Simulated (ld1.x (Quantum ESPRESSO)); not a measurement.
## erbium: TM pseudisation with PBEsol, scalar-relativistic reference atom.

erbium, norm-conserving Troullier–Martins (Kleinman–Bylander form), made with ld1.x (Quantum ESPRESSO) 7.5 (PBEsol, scalar-relativistic). Core [Kr] 4d10 4f11, reference 5s2 5p6 5d1 6s1.5 6p0.5. Waves: 5s (bound): rc 1.60 bohr; 5p (bound): rc 1.85 bohr; 5d (bound): rc 2.65 bohr; 5f channel at -0.15 Ry: rc 2.00 bohr. Local part: the f channel. Core correction: none.

Occupied shells without a wave of their own: 6p, 6s. They enter only through the test configuration that unscreens the potential.

All-electron outer shells of the reference configuration (PBEsol, scalar-relativistic, ld1.x):

```tsv
shell	level (eV)	outermost node (bohr)	outermost maximum (bohr)
4d	-173.20	0.25	0.51
5s	-56.77	0.60	1.10
5p	-30.49	0.65	1.26
4f	-10.23	–	0.51
6s	-4.85	1.49	3.18
5d	-2.66	0.73	1.88
6p	-1.65	1.80	4.34
```

**Question.** Does the generator finish with these settings?

**Answer.** No. ld1.x (Quantum ESPRESSO) 7.5 stopped with "run_pseudo: Errors in PS-KS equation": the pseudo-atom solver did not find the valence states with the expected number of nodes, which is the usual sign of a ghost state. Before that it printed "Warning: n=3, l=1 expected 1 nodes, found 2".

Timing: the run behind this lasted 1 s of wall time on one thread (processor not recorded).
